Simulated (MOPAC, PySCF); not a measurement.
Al3N3 cluster started as a six-membered ring, neutral singlet in the gas phase. The multiplicity was assumed; other spin states weren't computed. The geometry has D3h symmetry (within 0.05 Å) and had no frequency check at the DFT level, so a distortion to lower symmetry isn't ruled out.

Cartesian coordinates (Å):
```xyz
6

Al     1.4793    -0.0008     0.0014
N      0.9681     1.6747     0.0011
Al    -0.7390     1.2815    -0.0005
N     -1.9344     0.0010    -0.0018
Al    -0.7403    -1.2807    -0.0009
N      0.9663    -1.6758     0.0007
```
Charge 0, spin multiplicity 1.

All levels are single points at this geometry (PBE0-D3(BJ)/def2-SVP); Pople sets use spherical d functions. Orbital energies aren't observables, and empty levels follow the basis.

BP86/6-31G* in PySCF gives HOMO (eV) = -5.70.

Task: Estimate the HOMO (eV) from each of these levels: ωB97X-D3(BJ)/def2-SVP in PySCF; B3LYP/LANL2DZ in PySCF; HF/STO-3G in PySCF; AM1 in MOPAC; PM7 in MOPAC.

Result: 
```json
[
 {"level": "ωB97X-D3(BJ)/def2-SVP in PySCF", "HOMO (eV)": "-9.00"},
 {"level": "B3LYP/LANL2DZ in PySCF", "HOMO (eV)": "-6.78"},
 {"level": "HF/STO-3G in PySCF", "HOMO (eV)": "-4.15"},
 {"level": "AM1 in MOPAC", "HOMO (eV)": "-9.27"},
 {"level": "PM7 in MOPAC", "HOMO (eV)": "-10.37"}
]
```
